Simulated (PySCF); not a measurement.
## Finite-field polarisability of Mo+ (molybdenum, charge +1)

[Kr] 4d5, high-spin 6S determinant. Computed with PySCF 2.14 in def2-QZVPPD with the def2 core potential (28 electrons) (7s5p4d3f2g, 81 functions), with a scalar-relativistic core potential. Frozen: 4s2 4p6. Energy changes in a uniform field (μhartree):

```
axis  F (au)        HF       MP2      CCSD   CCSD(T)
   x  0.0034   -98.569  -101.735  -102.699  -103.352
   x  0.0068  -394.840  -407.568  -411.462  -414.094
```

Q: Derive α along x at CCSD(T) from the two fields.

A: With ΔE = −αF²/2 − γF⁴/24, α = −(16 ΔE(F) − ΔE(2F))/(6F²) = 17.87 bohr³.

Q: And the mean polarisability at each level?

A: HF 17.05, MP2 17.59, CCSD 17.76, CCSD(T) 17.87 bohr³.
